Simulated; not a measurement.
Reactions of Al₂ClFH₄Si (`F[SiH]([AlH2])[AlH][Cl]`).

Calculated with an electronic-structure code (gas phase, PBE0-D4/def2-TZVP geometries, no zero-point term in ΔE). CCSD(T)/CBS adds triple-zeta CCSD(T) − MP2 to the extrapolated MP2 energy (def2 sets, frozen cores). This one scheme is used for every species, atoms too. No spin–orbit coupling; open shells (•) take unrestricted orbitals. Spin–orbit coupling would lower the free atoms: a little for Al, Cl, F, Si. One conformer a species, not always the lowest. Close contacts that the SMILES don't draw, and that count in the energies: Cl···Al 2.51 Å in `F[SiH]([AlH2])[AlH][Cl]`; S···Al 2.53 Å in `F[SiH]([AlH2])S`.

(1) Order these by ΔE at CCSD(T)/CBS, lowest first. (Best estimate.)
A. `F[SiH]([AlH2])[AlH][Cl]` + H₂O → `O[SiH](F)[AlH2]` + `[AlH2][Cl]`
B. `F[SiH]([AlH2])[AlH][Cl]` → 2 Al• + Cl• + F• + 4 H• + Si•
C. `F[SiH]([AlH2])[AlH][Cl]` + H₂S → `F[SiH]([AlH2])S` + `[AlH2][Cl]`
D. `F[SiH]([AlH2])[AlH][Cl]` + `CF` → `FC[SiH](F)[AlH2]` + `[AlH2][Cl]`
E. `F[SiH]([AlH2])[AlH][Cl]` + `OBS` → `SB[O][AlH][Cl]` + `F[SiH2][AlH2]`
F. `F[SiH]([AlH2])[AlH][Cl]` + `C[SiH2]N` → `C[SiH2][NH][AlH2]` + `F[SiH2][AlH][Cl]`
G. `F[SiH]([AlH2])[AlH][Cl]` + H₂ → `F[SiH2][AlH2]` + `[AlH2][Cl]`

Largest T1 diagnostic: 0.018, for Al•.

Results:

(1) E (-123.3 kJ/mol), F (-89.0 kJ/mol), A (-80.2 kJ/mol), C (-48.4 kJ/mol), G (+5.8 kJ/mol), D (+45.5 kJ/mol), B (+2602.2 kJ/mol).

Wall-clock times of runs on species here (2 to 12 atoms): PBE0-D4/def2-TZVP relaxation (15 runs), 0.15 to 79 s each; PBE0-D4/def2-TZVP vibrational analysis (14 runs), 0.15 s to 3.2 min each. They ran on 2 to 4 threads of various Arm Neoverse and Intel Xeon processors (where recorded). Some hosts were shared, and the program was a development build.
